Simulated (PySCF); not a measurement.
Species: C4H4Se2.
SMILES with atom numbers: `[CH2:1]=[C:2]1[Se:3][CH:4]=[CH:5][Se:6]1`

NICS = −σ at a ghost point: NICS(0) at the centroid of the ring atoms, NICS(1) 1 Å to either side along the normal of their mean plane, zz for the tensor component along that normal. Level: GIAO HF/pcSseg-2 (PySCF, non-relativistic, gas phase) on the PBE0-D3(BJ)/def2-SVP geometry, one conformer. Spin–orbit coupling is left out although an atom past zinc is present.

Ring bond lengths (Å): C2–Se3 1.906, Se3–C4 1.879, C4–C5 1.338, C5–Se6 1.879, Se6–C2 1.906.

Q: What do the NICS probes read (ppm)?

A: 
| ring | type | NICS(0) | NICS(1), two faces | NICS(1)zz, two faces | rms pucker (Å) | centre to ring atoms, mean (Å) |
| --- | --- | --- | --- | --- | --- | --- |
| C2–Se3–C4–C5–Se6 | 5-membered ring with 2 Se; formal bonds 1 double, 4 single | -5.8 | -1.4 / -1.4 | 1.4 / 1.4 | 0.00 | 1.51 |

Q: What can be read from them?

A: 
- C2–Se3–C4–C5–Se6: mean NICS(1)zz 1.4 ppm, near zero.

Q: What is the mean of the two in-plane components of NICS at the first NICS(1) probe listed for ring C2–Se3–C4–C5–Se6, 1 Å off the ring?

A: The isotropic value is a third of the trace: (3 × -1.4 − (1.4))/2 = -2.8 ppm.

Q: List the ring angles.

A: 
- C2–Se3–C4–C5–Se6: C2 113.3°, Se3 93.9°, C4 119.5°, C5 119.4°, Se6 93.9°; sum 540.0° against 540° for a flat convex ring.

Q: What are the shieldings of the ring atoms and their hydrogens in the same run (means over atoms taken as equivalent)?

A: 
| atoms | environment | σ isotropic (ppm) |
| --- | --- | --- |
| C2 | fully substituted alkene carbon | 25.2 |
| Se3 (×2) | selenium bonded to 2 C | 1411.1 |
| C4 (×2) | alkene CH carbon | 57.7 |
| H on C4 (×2) | vinylic hydrogen | 25.44 |

Q: How do the values depend on the level or the medium?

A: 
```
             level  NICS(0), C2–Se3–C4–C5–Se6  mean NICS(1)zz, C2–Se3–C4–C5–Se6
  HF/pcSseg-2, gas                       -5.8                               1.4
PBE0/pcSseg-1, gas                       -6.8                              -0.2
```

The geometry is the same throughout.

Wall-clock times with 10 atoms in the input: PBE0/pcSseg-1 NMR shielding, 20 s; HF/pcSseg-2 NMR shielding, 45 s. They ran on one thread (processor not recorded). The times give a sense of scale, and aren't a controlled comparison.
